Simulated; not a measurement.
Reactions of C₂H₇BO₂ (`BCOCO`).

Calculated with an electronic-structure code (gas phase, PBE0-D4/def2-TZVP geometries, no zero-point term in ΔE). CBS: MP2 limit from def2 TZ/QZ plus the TZ coupled-cluster correction, frozen cores. This one scheme is used for every species. Double bonds are as drawn, so ΔE can hold a change between cis and trans. DFT in def2-TZVPP. Each species was taken in one conformer, which may not be the lowest.

```
                                                          reaction  r2SCAN-D4 (kcal/mol)  CCSD(T)/CBS(def2) (kcal/mol)
                         `BCOCO` + `C/N=C/O` → `BCO/C=N/C` + `OCO`                   0.7                           0.2
                                       `BCOCO` + H₂ → `BCOC` + H₂O                 -14.0                         -16.4
                                                 `BCOCO` → `BOCCO`                 -35.7                         -37.6
                                     `BCOCO` + NH₃ → `NCOCO` + BH₃                  18.4                          17.2
                 `BCOCO` + `FC([SiH3])S` → `BSC(F)[SiH3]` + `COCO`                 -22.6                         -22.4
`BCOCO` + `[SiH3]O[SiH2][SiH3]` → `B[SiH]([SiH3])O[SiH3]` + `COCO`                   4.6                           4.8
                               `BCOCO` + SiH₄ → `OCOC[SiH3]` + BH₃                   8.9                           7.3
                         `BCOCO` + `N[SiH3]` → `BN[SiH3]` + `COCO`                 -32.7                         -33.3
                                               `BCOCO` → `CB(O)CO`                 -65.6                         -65.8
                       `BCOCO` + `O[SiH2]F` → `BO[SiH2]F` + `COCO`                 -30.5                         -31.3
```

Largest T1 diagnostic: 0.014, for `BSC(F)[SiH3]`.

Wall-clock times of runs on species here (2 to 14 atoms): PBE0-D4/def2-TZVPP single point (23 runs), 0.05 to 5.5 s each on 2 to 4 threads; CCSD(T)/def2-TZVPP single point (23 runs), 0.1 s to 11 min each on 2 to 4 threads, plus one NVIDIA H100 GPU for one of the runs. They ran on various AMD EPYC, Arm Neoverse and Intel Xeon processors (where recorded). Some hosts and some GPUs were shared with other jobs. The program was a development build.
